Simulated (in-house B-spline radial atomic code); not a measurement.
RPA and G0W0 for Mc IV (Mc3+), [Rn] 5f14 6d10 7s2, as one setting changes: the radius of a hard wall (bohr). Start: PBE. A dash marks a level of low quasi-particle weight. Computed with a B-spline radial code for spherical atoms: all electrons, scalar-relativistic (spin-free one-electron X2C), finite nucleus, each spin shell either full or empty, empty states to l = 9 with an (l + 1/2)⁻⁴ tail; G0W0 by contour deformation at full frequency.

The configuration is carried over from the isoelectronic series.

Without the two-electron picture change, the correlation of inner shells comes somewhat too large for so heavy an element.

```csv
radius of a hard wall (bohr),mean-field level (eV),G0W0 level (eV),RPA correlation (Eh)
2,39.17,7s 30.84,-11.318
2.5,-16.689,7s -24.328,-11.239
3,?,?,?
3.5,-39.87,7s -46.48,-11.203
4,-41.90,7s -48.23,-11.195
5,-42.82,7s -48.91,-11.188
6,-42.91,7s -48.95,-11.184
8,?,?,?
12,-42.92,7s -48.95,-11.177
```

Q: What belongs in the row for 3?

A: mean-field level (eV): -34.00; G0W0 level (eV): 7s -41.04; RPA correlation (Eh): -11.216.

Q: What belongs in the row for 8?

A: mean-field level (eV): -42.92; G0W0 level (eV): 7s -48.95; RPA correlation (Eh): -11.181.

Timing: 9 timed runs behind this took 8.9 to 13 s of wall time each (median 11 s), on one thread (processor not recorded).
